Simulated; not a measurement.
C2H6O2Si can be A, `[SiH3]OC1CO1`, or B, `C=C[SiH](O)O`.

Isolated molecules relaxed with PBE0-D4/def2-TZVP; ΔE leaves out vibrations. CBS: MP2 limit from def2 TZ/QZ plus the TZ coupled-cluster correction, frozen cores. DFT in def2-TZVPP. B3LYP here is the variant with VWN-RPA as its local correlation; programs differ in this. Each species was taken in one conformer, which may not be the lowest.

A:

Z-matrix (Å, degrees):
```
Si
O 1 1.662
H 1 1.483 2 111.7
H 1 1.481 2 103.8 3 118.8
H 1 1.486 2 111.6 3 -123.2
C 2 1.368 1 122.7 3 63.6
O 6 1.404 2 116.9 1 -3.4
C 6 1.456 2 121.8 1 66.7
H 6 1.088 2 111.9 1 -139.6
H 8 1.086 6 120.8 2 152.9
H 8 1.087 6 118.3 2 -2.0
```

B:

```xyz
11

C     0.124   -1.139   -1.491
C     0.064    0.129   -1.089
Si    0.232    0.644    0.680
O     0.379   -0.763    1.519
O    -1.047    1.555    1.170
H     0.015   -1.421   -2.534
H     0.287   -1.947   -0.784
H    -0.098    0.901   -1.840
H     1.391    1.532    0.929
H     0.575   -0.698    2.454
H    -1.922    1.209    0.985
```

Problem. Which is lower in electronic energy at CCSD(T)/CBS, and by how much? (An estimate is asked.)

Solution. The calculation gave: B, by 72.7 kcal/mol.

Problem. Give E(B) − E(A) in kcal/mol with MP2/def2-TZVPP, B3LYP, ωB97M-V, PBE-D4, PBE0-D4, r2SCAN-D4, B3LYP-D4. (Estimate.)

Solution. The program gave: MP2/def2-TZVPP -71.7, B3LYP -69.6, ωB97M-V -69.1, PBE-D4 -63.9, PBE0-D4 -65.4, r2SCAN-D4 -67.5, B3LYP-D4 -69.9. None reverses the order clearly.

Largest T1 diagnostic: 0.012.

From PBE to PBE0 (25 % exact exchange), in def2-TZVPP and without D4, E(B) − E(A) moves by −1.5 kcal/mol.

Wall times of runs on species here (11 atoms): PBE-D4/def2-TZVPP single point (2 runs), 2.1 to 2.5 s each; r2SCAN-D4/def2-TZVPP single point (2 runs), 4.3 to 4.4 s each; wB97M-V/def2-TZVPP single point (2 runs), 9.5 to 11 s each; CCSD(T)/def2-TZVPP single point (2 runs), 2.3 to 2.4 min each. They ran on 4 threads of Arm Neoverse V1 or Arm Neoverse V2. The hosts were shared, so the times are rough. The program was a development build.
